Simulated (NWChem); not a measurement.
|  | SMILES | formula | geometry optimised at |
|---|---|---|---|
| A | [SiH3][Si][SiH3] | Si3H6, singlet | PBE0/def2-SVP |
| B | C1B(CC1)N | C3H8BN | PBE-D3(BJ)/def2-SVP |
| C | [NH]=[Hf]([F])[Cl] | HfNHClF | PBE0/def2-SVP |
| D | C(/C=C/C#N)=C | C5H5N | B3LYP/6-31G* (spherical d) |

Task: Rank by dipole moment, lowest first, as NWChem gives it at PW6B95/def2-SVP; def2 core potentials past Kr. Flexible species stand in one conformer each, which need not be the lowest.

Result: A (0.09 D), B (1.94 D), C (3.70 D), D (4.51 D)
